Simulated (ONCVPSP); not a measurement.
# What the settings do to the ONCV potential of curium

Base potential:

| Quantity | Value |
| --- | --- |
| Element | Cm |
| Generator | ONCVPSP 4.0.1 |
| Type | optimised norm-conserving Vanderbilt (ONCV) |
| Functional | PBE |
| Relativity | fully relativistic |
| Frozen core | [Xe] 4f14 5d10 |
| Valence charge | 18 |
| Reference configuration | 5f7 6s2 6p6 6d1 (charge +2) |
| Partial waves | 6s: rc 2.10 bohr, ncon 4, nbas 7, qcut 6.2 1/bohr, 2 projectors, debl 1.5 Ha; 6p: rc 1.65 bohr, ncon 5, nbas 10, qcut 5.5 1/bohr, 2 projectors, debl 3.2 Ha; 6d: rc 3.50 bohr, ncon 5, nbas 10, qcut 4.7 1/bohr, 2 projectors, debl 3.8 Ha; 5f: rc 1.55 bohr, ncon 4, nbas 9, qcut 13 1/bohr, 2 projectors, debl 1.6 Ha |
| Local potential | polynomial inside 1.45 bohr (lpopt 1, dvloc0 -1 Ha) |
| Core correction | Teter function, fcfact 3, rcfact 1.65 |

Open shells are filled in proportion to 2j + 1.

In the s channel the program set the typed energies aside and used -2.558, 0.050 Ha.

All-electron outer shells of the reference configuration (PBE, scalar-relativistic, ld1.x):

```json
{"shell": "6s", "level (eV)": "-69.97", "outermost node (bohr)": "0.72", "outermost maximum (bohr)": "1.23"}
{"shell": "6p", "level (eV)": "-39.80", "outermost node (bohr)": "0.82", "outermost maximum (bohr)": "1.49"}
{"shell": "5f", "level (eV)": "-20.66", "outermost node (bohr)": "0.40", "outermost maximum (bohr)": "0.91"}
{"shell": "6d", "level (eV)": "-14.52", "outermost node (bohr)": "0.98", "outermost maximum (bohr)": "2.11"}
```

Cutoffs, loose and tight: the cutoffs (Ha) at which the residual kinetic energy of the hardest occupied pseudo-wave falls to 1 and 0.1 mHa per electron. They do not see the model core or the augmentation charge, which bear on the density cutoff. Test errors are all-electron minus pseudo excitation energies from the reference, over the configurations 5f7 6s2 6p6 6d1 7s2; 5f7 6s2 6p6 6d1 7s1; 5f7 6s2 6p6 6d0; 5f7 6s2 6p6 6d1 7p2. A dash means not determined; rows that change the core or the reference have their own tests.

A true bound ghost makes a file unfit for plane-wave use even where its test errors are small: the radial tests pick states by their node count and pass the ghost by.

```tsv
change	outcome	cutoff, loose	cutoff, tight	bound ghosts	GHOST(+) flags above zero	largest test error (meV)
base	generated, projector energies reset by the program	57 Ha	116 Ha	none	s	-22
scalar-relativistic	generated, projector energies reset by the program	57 Ha	85 Ha	none	s, p	-30
s: ncon 3, nbas 6	generated, projector energies reset by the program	57 Ha	116 Ha	none	s	-22
core correction Teter function, fcfact 1.75, rcfact 1.75	generated, projector energies reset by the program	57 Ha	116 Ha	none	s	-25
local potential polynomial inside 1.35 bohr (lpopt 5, dvloc0 2 Ha)	generated, projector energies reset by the program	57 Ha	116 Ha	s	p3/2, p1/2	-21
core correction Teter function, fcfact 5.3, rcfact 1.65	generated, projector energies reset by the program	57 Ha	116 Ha	none	s	-32
p: rc 2.44	generated, projector energies reset by the program	57 Ha	65 Ha	none	s, p3/2	-22
reference 5f7 6s2 6p6 6d1 7s2; wave 6s: rc 2.10 bohr, ncon 4, nbas 7, qcut 6.2 1/bohr, 2 projectors, debl 1.5 Ha becomes 6s+7s: rc 2.10 bohr, ncon 4, nbas 7, qcut 6.2 1/bohr, 2 projectors	generated	57 Ha	116 Ha	none	s	-7.3 over the solved tests; 1 of 4 tests not solved or not reliable
f: qcut 8.2	generated, projector energies reset by the program	92 Ha	146 Ha	none	s	-18
```

Q: What comes out with this change to the base: f: qcut 12.5?

A: outcome: generated, projector energies reset by the program; cutoff, loose: 55 Ha; cutoff, tight: 116 Ha; bound ghosts: none; GHOST(+) flags above zero: s; largest test error (meV): -21.

Timing: 9 timed runs behind this needed 7.5 to 12 s of wall time each (median 12 s), on one thread (processor not recorded).
